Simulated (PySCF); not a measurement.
**2-ethyl-4-methylthiazole (n1c(CC)scc1C, C₆H₉NS)**

Geometry (Å), atoms numbered from 1 in this order:
```xyz
17

C    -2.9794   -0.1094    0.8837
C    -2.0646   -0.0408   -0.3359
C    -0.6329   -0.3385   -0.0258
N     0.3290    0.5321   -0.0579
C     1.5364   -0.0122    0.3008
C     2.7545    0.8495    0.3206
C     1.4873   -1.3445    0.6183
S    -0.1198   -1.9343    0.4607
H    -4.0155    0.1379    0.6088
H    -2.9800   -1.1160    1.3292
H    -2.6523    0.5990    1.6592
H    -2.0753    0.9685   -0.7718
H    -2.4247   -0.7333   -1.1149
H     2.9006    1.3292   -0.6589
H     3.6539    0.2700    0.5671
H     2.6442    1.6566    1.0615
H     2.3046   -1.9937    0.9261
```

Computed with PySCF 2.14.0, quadratic response CAM-B3LYP/aug-cc-pVDZ first hyperpolarisability, Taylor convention, gas phase. Geometry: PBE0-D3(BJ)/def2-SVP.

Problem. Give the tensor of the second harmonic β(−2ω;ω,ω) at 1907 nm in the axes of these coordinates.

Solution. In au, Taylor convention; rows are the first index (the induced dipole):
```tsv
	xx	yy	zz	xy	xz	yz
x	+74.4	-13.6	+7.2	+6.1	+5.5	-1.1
y	+4.7	+73.0	+14.4	-12.4	-1.6	-4.3
z	+5.6	-4.6	-21.8	-1.2	+7.1	+14.2
```
Norm of βᵢ = ⅓ Σⱼ (βᵢⱼⱼ + βⱼᵢⱼ + βⱼⱼᵢ): 117.4 au, hyper-Rayleigh value 47.6 au.

Time and hardware: the PySCF run behind this (17 atoms in its input) took 67 s (wall time) on one thread of Intel Xeon Platinum 8375C, with a peak memory of 1.2 GiB. The host was shared with other jobs.
